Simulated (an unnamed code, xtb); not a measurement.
**AlBFH3OSi: which of two structures lies lower**

Structure I: a singlet given by its coordinates. Structure II: `O=B[SiH2][AlH][F]`, a singlet. Both are isolated molecules in the gas phase, relaxed with PBE0-D3(BJ)/def2-SVP; the shapes shown needn't be the lowest conformers.

I (Å):

```
atom    x (Å)    y (Å)    z (Å)
  Al   0.2016  -1.8764   0.0826
   B  -1.8286  -1.4771  -0.2901
   F   1.4145  -2.7356   0.8178
   O   0.6666  -0.5700  -1.0925
  Si  -0.8812  -0.0262  -1.1571
   H  -1.8257  -2.2041  -1.2994
   H  -2.8479  -1.4551   0.3500
   H  -0.9307   1.3169  -1.8193
```

Close contacts (Å): Al1–B2 2.10, Al1–F3 1.66, Al1–O4 1.82, Al1–Si5 2.48, B2–Si5 1.94, O4–Si5 1.64, B2–H6 1.24, B2–H7 1.20, Si5–H8 1.50.

II (Å):

```xyz
8

Al    0.0449   -1.9659   -1.8043
B    -2.4712   -0.5184    0.3154
F     0.4229   -3.5727   -1.5738
O    -3.6744   -0.4609    0.3214
Si   -0.4899   -0.6700    0.2053
H    -0.0155   -1.3134    1.4670
H     0.0393    0.7268    0.1200
H     0.0566   -1.4228   -3.2872
```

**Question.** Estimate E(II) − E(I) at the level CCSD(T)/def2-SVP + ΔMP2/def2-TZVPP.

**Answer.** Too close to call at this level: CCSD(T)/def2-SVP + ΔMP2/def2-TZVPP gives E(II) − E(I) = −1.26 kcal/mol.

How the difference moves with the method:

| level | geometry | E(II) − E(I) (kcal/mol) | departure from the last row (kcal/mol) | job, with rough time for the two |
| --- | --- | --- | --- | --- |
| GFN2-xTB | GFN2-xTB | +21.84 | +23.10 | optimisation |
| HF/STO-3G | GFN2-xTB | −40.59 | −39.34 | single point, 0.44 s |
| r2SCAN-D4/def2-SVP | GFN2-xTB | −5.49 | −4.24 | single point, 6.3 s |
| PBE0-D3(BJ)/def2-SVP | PBE0-D3(BJ)/def2-SVP | −4.42 | −3.17 | optimisation, 3.3 min |
| HF/def2-SVP | PBE0-D3(BJ)/def2-SVP | −21.42 | −20.17 | part of the CCSD(T) run |
| MP2/def2-SVP | PBE0-D3(BJ)/def2-SVP | −11.15 | −9.90 | part of the CCSD(T) run |
| CCSD(T)/def2-SVP | PBE0-D3(BJ)/def2-SVP | −13.68 | −12.42 | single point |
| CCSD(T)/def2-SVP + ΔMP2/def2-TZVPP | PBE0-D3(BJ)/def2-SVP | −1.26 |  | single point, 30 s |

GFN2-xTB puts the two in the other order. The largest departure from CCSD(T)/def2-SVP + ΔMP2/def2-TZVPP is that of HF/STO-3G, 39.34 kcal/mol. The last row adds to CCSD(T) the change of the MP2 difference between the two basis sets, here +12.42 kcal/mol, a large step that makes the value less sure.

With harmonic frequencies from PBE0-D3(BJ)/def2-SVP (ideal gas, rigid rotor, one conformer each, 400 K, 1 atm): on the last row, ΔE + ΔZPE = −2.54 kcal/mol. A mode under 50 cm⁻¹ makes harmonic enthalpies and free energies unreliable, so none is given.

The correlated steps freeze 13 core orbitals. Programs: unnamed code, xtb 6.7.1; the last row on 1 thread of Arm Neoverse V1 on a shared host.

Wall time of the runs with 8 atoms in the input: unnamed code (12 runs), 0.2 s to 2.1 min each. They ran on one thread of Arm Neoverse V1. The times give a sense of scale. The machines were shared, so the times are rough. The unnamed code was a development build.
